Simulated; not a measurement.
CH6NPSi, SMILES `P[SiH]1CN1`. The species carries charge 0 and has multiplicity 1.

Cartesian coordinates in Å:
```
P 0.059 2.069 -1.079
Si 0.376 0.394 0.367
C -0.875 -0.866 0.810
N 0.212 -1.244 -0.147
H -0.595 1.215 -2.005
H 1.336 1.896 -1.679
H 1.380 0.739 1.404
H -0.829 -1.294 1.811
H -1.874 -0.902 0.382
H 0.809 -2.007 0.136
```

Question: What are the harmonic wavenumbers in cm⁻¹ at PBE0-D4/def2-TZVP (finite differences of forces, unscaled)? (Best estimate.)

Answer: The calculation gave: 122, 162, 195, 430, 492, 583, 621, 657, 729, 769, 789, 839, 994, 1037, 1086, 1095, 1226, 1464, 2225, 2400, 2423, 3091, 3167, 3605.

Question: Is this a minimum?

Answer: Yes, all 24 modes are real.

Question: Give the ideal-gas thermochemistry at 298.15 K and 1 bar (rigid rotor, harmonic oscillator; point group C1, symmetry number 1).

Answer: Zero-point energy 180.6 kJ/mol; H(298) − E = 199.3 kJ/mol; entropy 323.4 J/(mol·K), of which translation 165.1, rotation 108.7, vibration 49.5; G(298) − E = 102.9 kJ/mol.

Wall times of runs on this molecule (10 atoms): PBE0-D4/def2-TZVP relaxation, 45 s; PBE0-D4/def2-TZVP vibrational analysis, 3.3 min. They ran on 2 threads of Arm Neoverse V1. The hosts were shared, and the program was a development build.
